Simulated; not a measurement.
C₁₅H₁₅Br₃N₃V⁺, that is fac-VBr3(py)3 with one electron fewer. Charge 1, multiplicity 2. Geometry PBE-D4/def2-SVP; atoms count from 1.

```xyz
37

V     0.6303   -1.9151   -0.1042
Br   -0.9453   -3.6521   -0.0437
N     1.6733    0.0185    0.1578
C     1.0108    1.1980    0.2227
C     1.6636    2.4225    0.3864
C     3.0621    2.4373    0.4896
C     3.7504    1.2184    0.4198
C     3.0256    0.0341    0.2537
H    -0.0836    1.1544    0.1388
H     1.0737    3.3488    0.4327
H     3.6066    3.3844    0.6219
H     4.8462    1.1715    0.4932
H     3.5318   -0.9399    0.1989
Br    2.0569   -2.4415   -1.8938
N    -0.5940   -0.9342    1.4852
C    -1.9191   -0.7064    1.3391
C    -2.6986   -0.1090    2.3345
C    -2.0914    0.2623    3.5420
C    -0.7190    0.0263    3.6965
C    -0.0076   -0.5689    2.6505
H    -2.3775   -1.0252    0.3945
H    -3.7721    0.0478    2.1585
H    -2.6797    0.7210    4.3507
H    -0.1912    0.2916    4.6235
H     1.0659   -0.7855    2.7443
Br    2.0384   -2.9267    1.5346
N    -0.5946   -0.8547   -1.7189
C     0.0185    0.0748   -2.4939
C    -0.6145    0.7184   -3.5603
C    -1.9415    0.3869   -3.8670
C    -2.5727   -0.5923   -3.0907
C    -1.8682   -1.1842   -2.0363
H     1.0711    0.2894   -2.2686
H    -0.0573    1.4612   -4.1487
H    -2.4661    0.8707   -4.7045
H    -3.6028   -0.9154   -3.2979
H    -2.3284   -1.9872   -1.4411
```

Single mean-field runs in def2-TZVP are fitted with def2-universal-jkfit. The name describes the triplet; other states may take another shape.

Q: Estimate the Mulliken populations of the heavy atoms from the PBE0/def2-TZVP orbitals of the program.

A: 
| atom | charge (e) | spin (α − β) | d electrons |
| --- | --- | --- | --- |
| V1 | 0.33 | 1.28 | 3.33 |
| Br2 | -0.16 | -0.09 | – |
| N3 | -0.13 | -0.04 | – |
| C4 | -0.04 | 0.01 | – |
| C5 | -0.09 | 0.00 | – |
| C6 | -0.11 | 0.01 | – |
| C7 | -0.10 | 0.00 | – |
| C8 | -0.01 | 0.01 | – |
| Br14 | -0.15 | -0.09 | – |
| N15 | -0.10 | -0.03 | – |
| C16 | 0.04 | 0.01 | – |
| C17 | -0.14 | 0.00 | – |
| C18 | -0.09 | 0.00 | – |
| C19 | -0.12 | 0.00 | – |
| C20 | 0.02 | 0.00 | – |
| Br26 | -0.19 | -0.03 | – |
| N27 | -0.12 | -0.03 | – |
| C28 | 0.00 | 0.01 | – |
| C29 | -0.12 | 0.00 | – |
| C30 | -0.10 | 0.01 | – |
| C31 | -0.12 | 0.00 | – |
| C32 | -0.03 | 0.01 | – |
Mulliken values depend strongly on the basis.

Q: Where does the spin sit?

A: Summed by element: V 1.28, Br -0.21, N -0.10, C 0.03, H 0.00, of 1 unpaired in all. Largest on single atoms: V1 1.28, Br14 -0.09, Br2 -0.09.

Q: And the Mayer bond orders between heavy atoms (over 0.3)?

A: V1–Br2 1.28 (2.35 Å); V1–N3 0.50 (2.21 Å); V1–Br14 1.29 (2.35 Å); V1–N15 0.47 (2.23 Å); V1–Br26 1.22 (2.39 Å); V1–N27 0.43 (2.29 Å); N3–C4 1.28 (1.35 Å); N3–C8 1.34 (1.36 Å); C4–C5 1.46 (1.40 Å); C5–C6 1.42 (1.40 Å); C6–C7 1.43 (1.40 Å); C7–C8 1.45 (1.40 Å); N15–C16 1.31 (1.35 Å); N15–C20 1.32 (1.35 Å); C16–C17 1.49 (1.40 Å); C17–C18 1.44 (1.40 Å); C18–C19 1.43 (1.40 Å); C19–C20 1.47 (1.40 Å); N27–C28 1.30 (1.36 Å); N27–C32 1.37 (1.35 Å); C28–C29 1.48 (1.40 Å); C29–C30 1.43 (1.40 Å); C30–C31 1.44 (1.40 Å); C31–C32 1.46 (1.40 Å).
